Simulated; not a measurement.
All-electron atom: N3+ in [He] 2s2 (the NIST ground configuration).

Calculated with a radial shooting solver on a logarithmic mesh with Libxc functionals: Dirac Kohn-Sham, PBE, spin-unpolarised, spherical densities, point nucleus.

Energy parts (Ry):
part                      energy
total                 -102.32599
kinetic                102.27866
electron-nucleus      -223.15473
Hartree                 28.91301
exchange-correlation   -10.36292

Orbitals (lengths in bohr, moments of r in powers of bohr; <r^-3> diverges for s and p1/2; r(max) is where P^2 peaks):
| orbital | occ. | eigenvalue (Ry) | <r^-3> | <r> | <r^4> | r(max) |
|---|---|---|---|---|---|---|
| 1s1/2 | 2 | -33.13508 | - | 0.2290 | 0.01312 | 0.1482 |
| 2s1/2 | 2 | -5.00701 | - | 1.105 | 3.552 | 0.9226 |

The highest occupied level is 2s1/2 at -68.124 eV. For comparison, the ionisation energy in NIST's Atomic Spectra Database is 77.474 eV (measured). In exact Kohn-Sham theory the highest level is minus the ionisation energy, but local and semilocal functionals leave it too shallow, through self-interaction and a potential that decays too fast; potentials with the right tail come closer.

The run behind this needed 0.03 s of wall time on one thread (processor not recorded).
